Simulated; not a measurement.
Reactions of `O[SiH](F)[O][GeH3]`.

Calculated with an electronic-structure code (gas phase, PBE0-D4/def2-TZVP geometries, no zero-point term in ΔE). CBS: MP2 limit from def2 TZ/QZ plus the TZ coupled-cluster correction, frozen cores. This one scheme is used for every species. Functionals use def2-TZVPP. For Br, Ge, Se outer-core shells are correlated without core-valence functions, which leaves a few kJ/mol of doubt a bond. Scalar relativity is left out up to krypton. Each species was taken in one conformer, which may not be the lowest.

```tsv
reaction	ωB97X-V (kJ/mol)	CCSD/CBS(def2) (kJ/mol)	PBE0-D4 (kJ/mol)	CCSD(T)/CBS(def2) (kJ/mol)
`O[SiH](F)[O][GeH3]` + `CO[SiH](C)F` → `CO[SiH](F)[GeH3]` + `CO[SiH](O)F`	140	146	132	145
`O[SiH](F)[O][GeH3]` + `N[SiH](F)Cl` → `F[SiH](Cl)[NH][GeH3]` + `O[SiH](O)F`	31	29	27	27
`O[SiH](F)[O][GeH3]` + `CC#CS` → `CC#C[S][GeH3]` + `O[SiH](O)F`	-7	-8	-19	-11
`O[SiH](F)[O][GeH3]` + `[NH2][GeH3]` → `O[SiH](F)[NH][GeH3]` + `[OH][GeH3]`	55	56	51	55
`O[SiH](F)[O][GeH3]` + `O=C[SeH]` → `O=C[Se][GeH3]` + `O[SiH](O)F`	-23	-27	-35	-30
`O[SiH](F)[O][GeH3]` + `C=C[SiH2]S` → `C=C[SiH2][S][GeH3]` + `O[SiH](O)F`	-9	-10	-21	-14
`O[SiH](F)[O][GeH3]` + `CO[SiH2]Br` → `O[SiH2][O][GeH3]` + `FCO[SiH2]Br`	210	225	210	222
`O[SiH](F)[O][GeH3]` + `N[SiH](F)F` → `F[SiH](F)[NH][GeH3]` + `O[SiH](O)F`	31	29	27	28
`O[SiH](F)[O][GeH3]` + `CO[SiH2][SiH3]` → `CO[SiH2][SiH](O)F` + `[SiH3][O][GeH3]`	55	56	58	57
`O[SiH](F)[O][GeH3]` + `[SH][GeH3]` → `O[SiH](F)[S][GeH3]` + `[OH][GeH3]`	68	73	58	69
```

Largest T1 diagnostic: 0.015, for `O=C[SeH]`.

Wall-clock times of runs on species here (5 to 13 atoms): PBE0-D4/def2-TZVPP single point (26 runs), 0.4 to 13 s each on 2 to 4 threads, plus one NVIDIA H100 GPU for 2 of the runs; PBE0-D4/def2-TZVP vibrational analysis (20 runs), 11 s to 4.3 min each on 2 to 4 threads, plus one NVIDIA H100 GPU for 2 of the runs. They ran on various AMD EPYC, Arm Neoverse and Intel Xeon processors (where recorded). Some hosts and some GPUs were shared with other jobs. The program was a development build.
